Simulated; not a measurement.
The nuclear charge of neutral protactinium is varied continuously with 91 electrons held in [Rn] 5f2 6d1 7s2. Calculated with a radial shooting solver on a logarithmic mesh with Libxc functionals: Dirac Kohn-Sham, BLYP, spin-unpolarised, spherical densities, finite nucleus; open shells are shared between the two j in proportion to 2j + 1; Fermi nuclear charge, rms radius 5.6995 fm. By the Hellmann-Feynman theorem dE/dZ = E(electron-nucleus)/Z, the electronic potential at the nucleus (averaged over a nucleus of fixed radius).

| Z | E (hartree) | E(electron-nucleus)/Z (hartree) | HOMO | e(HOMO) (eV) | <r> HOMO (bohr) |
|---|---|---|---|---|---|
| 91 | -27287.6640 | -771.469 | 5f7/2 | -1.731 | 1.665 |
| 91.2 | -27442.2539 | -774.432 | 6d5/2 | -3.302 | 3.272 |
| 91.4 | -27597.4370 | -777.400 | 6d5/2 | -4.676 | 3.121 |
| 91.6 | -27753.2142 | -780.374 | 6d5/2 | -6.143 | 2.996 |
| 91.8 | -27909.5870 | -783.355 | 6d5/2 | -7.695 | 2.889 |
| 92 | -28066.5567 | -786.343 | 6d5/2 | -9.323 | 2.796 |

 No converged solution with all levels bound was reached at Z = 90.8.

Timing: 7 timed runs behind this (1 unconverged or failed) lasted 0.18 to 0.86 s of wall time each (median 0.19 s), on one thread (processor not recorded).
